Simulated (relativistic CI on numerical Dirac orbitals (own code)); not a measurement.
Radial Dirac CI calculation of Rb II.

Command:

```sh
python run_levels.py task.json out
```

Input:

```
atom Rb  Z=37  charge=1  electrons=36
nucleus A=85  rms_radius_fm=420.3600
hamiltonian dirac-coulomb  breit=on  qed=on  c_scale=1
orbitals kli  potential=per-configuration
slater_scale 1
correlation none
mixing on
grid step=0.0125 r_max=100.6
scf mixing=0.4 start=green max_iterations=72 tolerance=2e-08 node_fill=0.05
configurations
  [Ar] 3d10 4s2 4p6
  [Ar] 3d10 4s2 4p5 4d
  [Ar] 3d10 4s2 4p5 5s
end
```

Output:

```
SCF 1: [Ar] 3d10 4s2 4p6
 iter      energy (Ha)   residual   last orbital (Ha)
    1     -2858.040690   1.66e+00     -1.58840
    2     -2864.767032   4.53e-01     -1.09386
    3     -2865.362165   6.85e-02     -0.96441
    4     -2865.369957   7.35e-02     -1.02809
    5     -2865.376701   6.74e-03     -1.00576
    6     -2865.376538   2.14e-03     -1.00245
    7     -2865.376639   2.20e-04     -1.00376
    8     -2865.376635   9.83e-05     -1.00363
    9     -2865.376632   9.19e-07     -1.00357
   10     -2865.376632   1.61e-07     -1.00357
   11     -2865.376632   1.90e-09     -1.00357
SCF 2: [Ar] 3d10 4s2 4p5 4d
 iter      energy (Ha)   residual   last orbital (Ha)
    1     -2857.622700   1.64e+00     -0.54999
    2     -2864.126083   4.35e-01     -0.32815
    3     -2864.671187   7.48e-02     -0.29351
    4     -2864.683023   5.14e-02     -0.31157
    5     -2864.685802   1.09e-02     -0.30559
    6     -2864.685697   9.23e-04     -0.30298
    7     -2864.685644   8.75e-04     -0.30281
    8     -2864.685687   1.40e-05     -0.30287
    9     -2864.685688   2.36e-06     -0.30286
   10     -2864.685688   1.57e-06     -0.30286
   11     -2864.685688   2.83e-08     -0.30286
   12     -2864.685688   7.11e-09     -0.30286
SCF 3: [Ar] 3d10 4s2 4p5 5s
 iter      energy (Ha)   residual   last orbital (Ha)
    1     -2858.119649   1.58e+00     -0.45000
    2     -2864.151324   4.43e-01     -0.38199
    3     -2864.731183   6.92e-02     -0.35953
    4     -2864.741969   5.28e-02     -0.36155
    5     -2864.744830   1.35e-02     -0.35953
    6     -2864.744698   1.50e-03     -0.35807
    7     -2864.744677   5.71e-04     -0.35798
    8     -2864.744671   3.09e-05     -0.35788
    9     -2864.744671   4.60e-07     -0.35787
   10     -2864.744671   1.88e-06     -0.35787
   11     -2864.744671   2.75e-08     -0.35787
   12     -2864.744671   2.20e-09     -0.35787
orbital energies (Ha): 3s -10.6555  3p1/2 -9.0623  3p3/2 -8.7403  3d3/2 -4.4047  3d5/2 -4.3472  4s -1.4876  4p1/2 -1.0341  4p3/2 -1.0036
configuration averages (Ha): Dirac-Coulomb, Breit, QED
  4p6                          -2865.376632    1.371629    0.548485
  4p5 4d                       -2864.685688    1.370978    0.548513
  4p5 5s                       -2864.744671    1.371220    0.548598
levels: no., configuration, term, J, E (cm-1), weight
   1 4p6                    1S   0                0.0  1.00
   2 4p5 5s                 3P*  2           134834.6  0.91
   3 4p5 5s                 3P*  1           136320.9  0.51
   4 4p5 4d                 3P*  0           138043.1  0.80
   5 4p5 4d                 3P*  1           140323.0  0.66
   6 4p5 4d                 3P*  2           142765.4  0.85
   7 4p5 5s                 3P*  0           143849.3  0.80
   8 4p5 4d                 3F*  4           144024.3  1.00
   9 4p5 5s                 3P*  1           144444.6  0.49
  10 4p5 4d                 3F*  3           145846.0  0.89
  11 4p5 4d                 3F*  2           147923.2  0.81
  12 4p5 4d                 3D*  3           152193.8  0.57
  13 4p5 4d                 1D*  2           155252.1  0.49
  14 4p5 4d                 3D*  1           155795.2  0.98
lowest total energy -2863.456518 Ha
end: converged
```

Against the reference input this run has: nuclear radius 420.36 fm. The reference run ends at -2977.033327 Ha with Breit and QED terms. The iteration limit was 72 against 150. With a changed speed of light or nuclear radius the levels are not those of the real ion, and the QED model is not rescaled. This setting is bad on purpose; its numbers may not be properties of the ion.

With so few configurations and no correlation, terms lie too far apart (by 10 to 50 % or more near neutrality), their order can be wrong, and levels of other configurations are missing.
